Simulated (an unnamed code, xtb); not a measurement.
**C2H11NSi3: 5 structures ranked**

5 gas-phase structures of C2H11NSi3, from a drawn sample of its isomers (lower ones may exist). Each was relaxed with GFN2-xTB; where two conformers were screened, the lower at r2SCAN-D4/def2-SVP//GFN2-xTB is listed:

A. `CN1C[SiH2][SiH2][SiH2]1`, a singlet
B. `C=C[SiH2]N([SiH3])[SiH3]`, a singlet
C. `CN1[SiH2]C([SiH3])[SiH2]1`, a singlet
D. `[SiH3]N[SiH]1C[SiH2]C1`, a singlet
E. `C[Si@H]1N[SiH2]C[SiH2]1`, a singlet

Problem. Which do you expect lowest at r2SCAN-D4/def2-SVP//GFN2-xTB, and how would the others follow?

Solution. Calculated order at r2SCAN-D4/def2-SVP//GFN2-xTB: E (0.0), D (71.9), C (113.5), B (127.4), A (194.9) kJ/mol.

Energies above the lowest of each column, in kJ/mol; the last columns are at r2SCAN-D4/def2-SVP geometries and were run for some of them only (a dash: not run or not comparable):

```csv
structure,GFN2-xTB,HF/STO-3G,r2SCAN-D4/def2-SVP//GFN2-xTB,r2SCAN-D4/def2-SVP,CCSD(T)/def2-SVP + ΔMP2/def2-TZVPP
E,27.3,0.0,0.0,0.0,0.0
D,61.1,103.4,71.9,68.4,57.6
C,38.3,155.7,113.5,106.5,103.4
B,0.0,233.6,127.4,–,–
A,105.9,148.2,194.9,–,–
```

CCSD(T)/def2-SVP + ΔMP2/def2-TZVPP puts E lowest of those it was run on; GFN2-xTB picks B. Some further structures that were screened fall inside this span and aren't listed. Flexible structures stand in one conformer each, not always the lowest. Frequencies (GFN2-xTB) were run for C, D, E alone. The ΔMP2 step shifts differences by up to 20.9 kJ/mol, which makes them less sure. ΔMP2 is the change of the MP2 energy from the smaller to the larger basis.

Over these structures GFN2-xTB departs from r2SCAN-D4/def2-SVP//GFN2-xTB by 50.6 kJ/mol on average once a common shift is removed. The r2SCAN-D4/def2-SVP//GFN2-xTB energy: about 2.2 s on a shared host (unnamed code, xtb 6.7.1).

Hardware for the timed runs behind this: 4 threads of Arm Neoverse V1. The machines were shared with other jobs. The unnamed code was a development build.
